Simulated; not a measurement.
Coulomb parameter of the 5f shell of the uranium ion U3+ in the model configuration [Rn] 5f2 7p1, as a second difference U = [E(n + 1) + E(n - 1) - 2 E(n)] / (1)^2 with all orbitals relaxed. "Bare": the charge of the atom changes with n. "Screened": the 7p shell takes up the change at fixed total charge, which measures U(5f,5f) + U(7p,7p) - 2 U(5f,7p). All-electron calculation, scalar-relativistic Kohn-Sham, LDA (Slater exchange, Perdew-Wang correlation), spin-unpolarised, spherical densities, finite nucleus; Fermi nuclear charge, rms radius 5.8571 fm. Program: a radial shooting solver on a logarithmic mesh with Libxc functionals.

case,configuration,E - E(n) (eV)
start,[Rn] 5f2 7p1,0.000
bare +1,[Rn] 5f3 7p1,-25.878
bare -1,[Rn] 5f1 7p1,39.843
screened +1,[Rn] 5f3,-11.997
screened -1,[Rn] 5f1 7p2,16.786

U(bare) = 13.964 eV, U(screened by 7p) = 4.790 eV, against the Slater integral F0(5f,5f) = 18.505 eV with frozen orbitals.

Time and hardware: 5 timed runs behind this needed 0.13 to 0.14 s of wall time each (median 0.13 s), on one thread (processor not recorded).
